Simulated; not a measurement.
Born–Oppenheimer molecular dynamics of H₅OSn (7 atoms, charge 0, multiplicity 2). It starts at the highest image of a converged band. Of that band: Neighbouring images differ by up to 1.6 eV, so the band resolves the path poorly. A vibrational analysis at the climbing image gives one clearly imaginary mode, 2037i cm⁻¹: a first-order saddle point.

These are results of an electronic-structure code, UHF/def2-mTZVP, not measurements.

```json
{
  "ensemble": "NVE (velocity Verlet)",
  "time step": "0.5 fs",
  "steps asked": "200",
  "starting velocities drawn for": "300 K",
  "seed": "2200"
}
```

First frame:

```xyz
7
Properties=species:S:1:pos:R:3
Sn -0.004 -0.002 0.063
H -0.004 0.029 1.912
H 1.611 -0.023 -0.491
H -0.810 1.388 -0.513
H -0.818 -1.408 -0.473
O -0.021 0.025 3.287
H -0.468 -0.809 3.403
```

Problem. How far do the bonds stretch over the last three quarters of this one trajectory? (Pairs bonded in most of those frames.)

Solution. 
```tsv
bond	mean (Å)	spread (Å)	shortest	longest
Sn1–H3	1.718	0.008	1.70	1.73
Sn1–H4	1.735	0.073	1.62	1.84
Sn1–H5	1.720	0.019	1.69	1.75
H2–O6	1.033	0.157	0.78	1.24
O6–H7	0.951	0.018	0.92	0.99
```

Mean temperature of the second half: 1739 K. The conserved energy wandered by up to 6.1 meV per atom (net -0.6 meV per atom), which is poor conservation. The kinetic energy rose, since the run started high on the potential surface and went downhill. It ends in pieces (H2O + H3Sn), so much of that is their flight and rotation, not heat. A run of 0.1 ps of so small a system gives no equilibrium averages.

Time of the run: 4.9 min on 1 thread of Arm Neoverse V2 (shared host), peak memory 0.15 GiB.
